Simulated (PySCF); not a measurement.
Ionisation energy of Es⁷⁴⁺ by level of theory

Es⁷⁴⁺ [Ar] 3d7 [3d3/2^4 3d5/2^3, M_J = 9/2] → Es⁷⁵⁺ [Ar] 3d6 [3d3/2^4 3d5/2^2, M_J = 4], as a difference of total energies. All numbers are calculated (PySCF 2.14, the two-component X2C-1e Hamiltonian, in an uncontracted even-tempered set (15 s from 28 bohr⁻², ratio 2.8; 13 p from 37 bohr⁻², ratio 2.8; 8 d from 37 bohr⁻², ratio 2.8; 3 f from 120 bohr⁻², ratio 3)). Correlated levels: [Ne] frozen; the 70 highest virtual spinors dropped. "Screened" scales the spin-orbit matrix elements by Boettger's factors to mimic the two-electron term; Breit and QED terms are absent.

```csv
method,ionisation energy (eV)
GHF (spin-free),9632.7
GMP2 (spin-free),9633.7
GHF (screened spin-orbit),9534.0
GMP2 (screened spin-orbit),9534.2
```

Breit and QED terms and the two-electron picture change are absent.

The spin-free rows relax to the high-spin LS determinant and lack the spin-orbit shift.

The labels give the starting determinants; with spin-orbit coupling the two ends relaxed to ⟨J²⟩ = 24.75, ⟨L²⟩ = 16.84, ⟨S²⟩ = 2.54 and ⟨J²⟩ = 20.00, ⟨L²⟩ = 14.12, ⟨S²⟩ = 2.77.

For comparison: 9530 ± 90 eV (theoretical estimate listed by NIST; NIST Atomic Spectra Database, ionization energies).
